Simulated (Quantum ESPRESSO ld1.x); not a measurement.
The run below uses ld1.x (Quantum ESPRESSO 7.5).

```
 &input
    zed=101.0,
    iswitch=1,
    rel=2,
    dft='RXC-VWN',
    config='[Kr] 4d10 4f8',
    rel_dist='energy',
    lsmall=.true.,
    prefix='ld1',
    max_out_wfc=37,
    file_charge='ld1.rho',
 /
```

Command: `OMP_NUM_THREADS=1 ld1.x < ld1.in > ld1.out`

Output (excerpt):

```
     Program LD1 v.7.5 starts

     --------------------------- All-electron run ----------------------------

     dirac relativistic calculation

     atomic number is101.00
     dft =RXC-VWN   lsd =0 sic =0 latt =0  beta=0.20 tr2=1.0E-14
     Exchange-correlation= RXC-VWN
                           (   3   2   0   0   0   0   0)
     mesh =2153 r(mesh) =  99.57185 a.u. xmin = -8.00 dx = 0.00800
     1 Ry =  13.60569312 eV, c = 137.03599908

     n l j   nl                  e(Ry)          e(Ha)          e(eV)
     Spin orbit split results
     1 0 0.5 1S 1( 2.00)    -10808.9931     -5404.4965   -147063.8427
     2 0 0.5 2S 1( 2.00)     -2215.5292     -1107.7646    -30143.8104
     2 1 0.5 2P 1( 2.00)     -2146.4497     -1073.2248    -29203.9353
     2 1 1.5 2P 1( 4.00)     -1700.5432      -850.2716    -23137.0696
     3 0 0.5 3S 1( 2.00)      -683.3405      -341.6702     -9297.3209
     3 1 0.5 3P 1( 2.00)      -652.5333      -326.2667     -8878.1682
     3 1 1.5 3P 1( 4.00)      -546.1663      -273.0832     -7430.9716
     4 0 0.5 4S 1( 2.00)      -280.2718      -140.1359     -3813.2918
     4 1 0.5 4P 1( 2.00)      -266.1570      -133.0785     -3621.2510
     4 1 1.5 4P 1( 4.00)      -234.4264      -117.2132     -3189.5334
     3 2 1.5 3D 1( 4.00)      -500.3738      -250.1869     -6807.9317
     3 2 2.5 3D 1( 6.00)      -479.9288      -239.9644     -6529.7642
     4 2 1.5 4D 1( 4.00)      -213.0779      -106.5390     -2899.0728
     4 2 2.5 4D 1( 6.00)      -207.1668      -103.5834     -2818.6483
     4 3 2.5 4F 1( 6.00)      -180.0434       -90.0217     -2449.6153
     4 3 3.5 4F 1( 2.00)      -178.2513       -89.1256     -2425.2322
     Averaged results
     1 0     1S 1( 2.00)    -10808.9931     -5404.4965   -147063.8427
     2 0     2S 1( 2.00)     -2215.5292     -1107.7646    -30143.8104
     2 1     2P 1( 6.00)     -1849.1787      -924.5894    -25159.3581
     3 0     3S 1( 2.00)      -683.3405      -341.6702     -9297.3209
     3 1     3P 1( 6.00)      -581.6220      -290.8110     -7913.3705
     4 0     4S 1( 2.00)      -280.2718      -140.1359     -3813.2918
     4 1     4P 1( 6.00)      -245.0033      -122.5016     -3333.4393
     3 2     3D 1(10.00)      -488.1068      -244.0534     -6641.0312
     4 2     4D 1(10.00)      -209.5313      -104.7656     -2850.8181
     4 3     4F 1( 8.00)      -179.0193       -89.5097     -2435.6821

     final scf error:  3.3E-15 reached in  31 iterations

     Etot =  -68734.335044 Ry,  -34367.167522 Ha, -935178.269626 eV

     Ekin =   90069.980970 Ry,   45034.990485 Ha, 1225464.520667 eV
     Encl = -174522.250461 Ry,  -87261.125230 Ha,-2374496.182906 eV
     Eh   =   16462.869461 Ry,    8231.434731 Ha,  223988.749815 eV
     Exc  =    -744.935014 Ry,    -372.467507 Ha,  -10135.357202 eV

     normalization and overlap integrals

     s(1S/1S) =  1.000000  <r> =   0.0118  <r2> =    0.0002  r(max) =   0.0068
     s(2S/2S) =  1.000000  <r> =   0.0488  <r2> =    0.0029  r(max) =   0.0418
     s(2P/2P) =  1.000000  <r> =   0.0390  <r2> =    0.0020  r(max) =   0.0299
     s(2P/2P) =  1.000000  <r> =   0.0505  <r2> =    0.0031  r(max) =   0.0392
     s(3S/3S) =  1.000000  <r> =   0.1272  <r2> =    0.0187  r(max) =   0.1192
     s(3P/3P) =  1.000000  <r> =   0.1189  <r2> =    0.0166  r(max) =   0.1100
     s(3P/3P) =  1.000000  <r> =   0.1390  <r2> =    0.0225  r(max) =   0.1291
     s(4S/4S) =  1.000000  <r> =   0.2668  <r2> =    0.0805  r(max) =   0.2589
     s(4P/4P) =  1.000000  <r> =   0.2628  <r2> =    0.0787  r(max) =   0.2548
     s(4P/4P) =  1.000000  <r> =   0.2967  <r2> =    0.0998  r(max) =   0.2896
     s(3D/3D) =  1.000000  <r> =   0.1191  <r2> =    0.0166  r(max) =   0.0992
     s(3D/3D) =  1.000000  <r> =   0.1248  <r2> =    0.0181  r(max) =   0.1032
     s(4D/4D) =  1.000000  <r> =   0.2860  <r2> =    0.0939  r(max) =   0.2739
     s(4D/4D) =  1.000000  <r> =   0.2951  <r2> =    0.0998  r(max) =   0.2828
     s(4F/4F) =  1.000000  <r> =   0.2696  <r2> =    0.0829  r(max) =   0.2297
     s(4F/4F) =  1.000000  <r> =   0.2737  <r2> =    0.0852  r(max) =   0.2334

     ------------------------ End of All-electron run ------------------------
```

Run on one thread of a shared host, so times are rough (Intel(R) Xeon(R) Processor @ 2.60GHz): 0.76 s of CPU time, 0.79 s wall, 31 iterations on 2153 mesh points.
